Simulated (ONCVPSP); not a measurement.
# Nd (Z = 60): ONCV pseudisation with PBEsol, scalar-relativistic reference atom.

Input for ONCVPSP 4.0.1:

```
# ATOM AND REFERENCE CONFIGURATION
# atsym  z   nc   nv     iexc    psfile
  Nd 60.00    9    5  -116133      upf
#
#   n    l    f
    1    0    2.00
    2    0    2.00
    2    1    6.00
    3    0    2.00
    3    1    6.00
    3    2   10.00
    4    0    2.00
    4    1    6.00
    4    2   10.00
    4    3    3.00
    5    0    2.00
    5    1    6.00
    5    2    1.00
    6    0    2.00
#
# PSEUDOPOTENTIAL AND OPTIMIZATION
# lmax
    3
#
#   l,   rc,      ep,       ncon, nbas, qcut
    0    1.95    0.00    4    7    5.30
    1    2.85    0.00    4    9    4.40
    2    2.95    0.00    3    7    5.50
    3    1.25    0.00    4    9   14.20
#
# LOCAL POTENTIAL
# lloc, lpopt,  rc(5),   dvloc0
    4    5    1.10    0.00
#
# VANDERBILT-KLEINMAN-BYLANDER PROJECTORs
# l, nproj, debl
    0    2    0.30
    1    1    3.00
    2    2    2.40
    3    2    0.50
#
# MODEL CORE CHARGE
# icmod, fcfact, rcfact
    0    0.00    0.00
#
# LOG DERIVATIVE ANALYSIS
# epsh1, epsh2, depsh
   -3.00    5.00    0.02
#
# OUTPUT GRID
# rlmax, drl
    6.00    0.01
#
# TEST CONFIGURATIONS
# ncnf
    4
# nvcnf
#   n    l    f
    5
    4    3    4.00
    5    0    2.00
    5    1    6.00
    5    2    0.00
    6    0    2.00
#
    5
    4    3    4.00
    5    0    2.00
    5    1    6.00
    5    2    0.00
    6    0    1.00
#
    5
    4    3    4.00
    5    0    2.00
    5    1    6.00
    5    2    0.00
    6    0    0.00
#
    5
    4    3    4.00
    5    0    2.00
    5    1    6.00
    5    2    0.50
    6    0    1.50
#
```

Command:

```bash
oncvpsp.x < Nd.dat > Nd.out
```

The program printed (shortened: citation, most of the input echo, consistency checks and plot data are left out):

```
[... start of the log left out ...]
   4   2 10.0000   -4.52120164
   4   3  3.0000   -0.25515591   -0.25514479    1.11D-05
   5   0  2.0000   -1.60683022   -1.60683139   -1.17D-06
   5   1  6.0000   -0.90686957   -0.90686952    5.03D-08
   5   2  1.0000   -0.10810948   -0.10811017   -6.95D-07
   6   0  2.0000   -0.14310643   -0.14310416    2.27D-06

    Total energies and differences
      AE_ref= -9.62040019D+03  AE_tst= -9.62040019D+03  dif=  0.00D+00
      PS_ref= -5.68692772D+01  PS_tst= -5.68692772D+01  dif= -1.24D-12
      PSP excitation error=  1.24D-12

Test configuration 1

psatom: WARNING lschvkbb convergence error n,l,iter=   4   3   6
ea(ii),et,emin,emax -2.267312E-01 -2.040581E-01 -2.040581E-01 -2.040581E-01
run_config: WARNING for fully non-local PS atom, stg. 1
 WARNING no output for configuration 2

Test configuration 2

psatom: WARNING lschvkbb convergence error n,l,iter=   4   3   6
ea(ii),et,emin,emax -2.373633E-01 -2.136269E-01 -2.136269E-01 -2.136269E-01
run_config: WARNING for fully non-local PS atom, stg. 1
 WARNING no output for configuration 3

Test configuration 3

psatom: WARNING lschvkbb convergence error n,l,iter=   4   3   6
ea(ii),et,emin,emax -2.480538E-01 -2.232484E-01 -2.232484E-01 -2.232484E-01
run_config: WARNING for fully non-local PS atom, stg. 1
 WARNING no output for configuration 4

Test configuration 4

sratom123: lschfb convergence ERROR n,l,iter=   4   3   4
```

The run stopped because the all-electron bound-state solver failed for one shell.

The run took about 4.1 s on one core of a shared server CPU.
